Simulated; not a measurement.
Reactions of CH₆GaNOSi, SMILES `C=N[SiH](O)[GaH2]`.

Isolated molecules relaxed with PBE0-D4/def2-TZVP; ΔE leaves out vibrations. CCSD(T)/CBS adds triple-zeta CCSD(T) − MP2 to the extrapolated MP2 energy (def2 sets, frozen cores). This one scheme is used for every species. DFT in def2-TZVPP. For Br, Ga outer-core shells are correlated without core-valence functions, which leaves a few kJ/mol of doubt a bond. Scalar relativity is left out up to krypton. One conformer a species, not always the lowest.

| reaction | ωB97X-V (eV) | CCSD(T)/CBS(def2) (eV) |
| --- | --- | --- |
| `C=N[SiH](O)[GaH2]` → `O/[C]([GaH2])=N/[SiH3]` | 0.83 | 0.92 |
| `C=N[SiH](O)[GaH2]` + SiH₄ → `O[SiH]([SiH3])[GaH2]` + `C=N` | 0.48 | 0.48 |
| `C=N[SiH](O)[GaH2]` → `C=[N][GaH2]` + `O[SiH]` | 2.22 | 2.12 |
| `C=N[SiH](O)[GaH2]` + HBr → `C=N[SiH](O)Br` + `[GaH3]` | -1.09 | -1.07 |
| `C=N[SiH](O)[GaH2]` → `[NH2][GaH][SiH2]C=O` | 0.75 | 0.77 |

Largest T1 diagnostic: 0.017, for `C=[N][GaH2]`.

Wall-clock times of runs on species here: PBE0-D4/def2-TZVP relaxation (11 runs), 2 s to 2.9 min each. They ran on 2 to 4 threads of various AMD EPYC, Arm Neoverse and Intel Xeon processors (where recorded), plus one NVIDIA H100 GPU for one of the runs. Some shared hosts and GPUs; development build.
